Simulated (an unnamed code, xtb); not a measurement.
Breaking the Be1–H2 bond in C2H6Be (SMILES [BeH][CH2]C) (multiplicity 1 held, fragments rigid). Energies count from the point at 1.332 Å.
Geometry at that point (charge 0, multiplicity 1):
```
atom    x (Å)    y (Å)    z (Å)
----  -------  -------  -------
Be    -1.4452  -0.3387   0.7701
H     -2.6893  -0.1958   1.2244
C      0.1257  -0.5230   0.1984
C      0.7015   0.6578  -0.6109
H      0.1697  -1.4350  -0.4126
H      0.7852  -0.7314   1.0519
H      0.7254   1.5770  -0.0208
H      0.1033   0.8659  -1.5011
H      1.7234   0.4649  -0.9477
```

```tsv
level	energy at R = 4.263 Å (kcal/mol)	cost
GFN2-xTB	114.44	-
R-HF/aug-cc-pVDZ	145.44	-
U-HF/aug-cc-pVDZ	73.81	-
R-MP2/aug-cc-pVDZ	124.55	-
U-MP2/aug-cc-pVDZ	88.84	-
R-SCS-MP2/aug-cc-pVDZ	120.82	-
U-SCS-MP2/aug-cc-pVDZ	91.92	-
R-CCSD/aug-cc-pVDZ	96.89	-
U-CCSD/aug-cc-pVDZ	92.71	-
R-CCSD(T)/aug-cc-pVDZ	86.81	-
U-CCSD(T)/aug-cc-pVDZ	92.63	-
CASSCF(2,2)/aug-cc-pVDZ	81.47	-
SC-NEVPT2 on CASSCF(2,2)/aug-cc-pVDZ	87.52	×1
FIC-NEVPT4(SD) on CASSCF(2,2)/aug-cc-pVDZ	91.67	×1
FIC-MRCISD on CASSCF(2,2)/aug-cc-pVDZ	90.17	-
FIC-MRCISD+Q on CASSCF(2,2)/aug-cc-pVDZ	92.16	×2
```

The rows run from 73.81 (U-HF/aug-cc-pVDZ) to 145.44 kcal/mol (R-HF/aug-cc-pVDZ). In aug-cc-pVDZ the value moves R-HF 145.44, R-MP2 124.55, R-CCSD 96.89, R-CCSD(T) 86.81, a shift of -58.63 from R-HF to R-CCSD(T). At this long bond restricted coupled cluster breaks down: R-CCSD ends too high and R-CCSD(T) too low (U-CCSD(T) gives 92.63 and FIC-MRCISD+Q 92.16), which is a failure of the method and not the bond's true energy.

Restricted levels (R-, RO-) in cc, def2 and unpolarised 6-31G sets keep to the state of the molecule at rest. Unrestricted levels (U-) break spin symmetry where that is lower. Active spaces are followed from a long bond inwards. Levels need not reach the same state.

Cores are frozen in the correlated methods.

Doubts at one or more of the structures used: a restricted determinant that unrestricted orbitals would lower (R-HF/aug-cc-pVDZ, R-MP2/aug-cc-pVDZ, R-SCS-MP2/aug-cc-pVDZ, R-CCSD/aug-cc-pVDZ, R-CCSD(T)/aug-cc-pVDZ); a spin-contaminated determinant (U-HF/aug-cc-pVDZ, U-MP2/aug-cc-pVDZ, U-SCS-MP2/aug-cc-pVDZ, U-CCSD/aug-cc-pVDZ, U-CCSD(T)/aug-cc-pVDZ); other coupled-cluster roots lie near (R-CCSD/aug-cc-pVDZ, R-CCSD(T)/aug-cc-pVDZ); T1 above 0.05 (R-CCSD/aug-cc-pVDZ, R-CCSD(T)/aug-cc-pVDZ).

Codes used: unnamed code; xtb for the GFN methods.  The GFN methods have no spin term and hold the electronic entropy of 300 K.

Costs are rough ratios of core time to SC-NEVPT2 on CASSCF(2,2)/aug-cc-pVDZ (about 8 s over the structures, on one shared machine); a dash marks a level with no comparable run of its own.
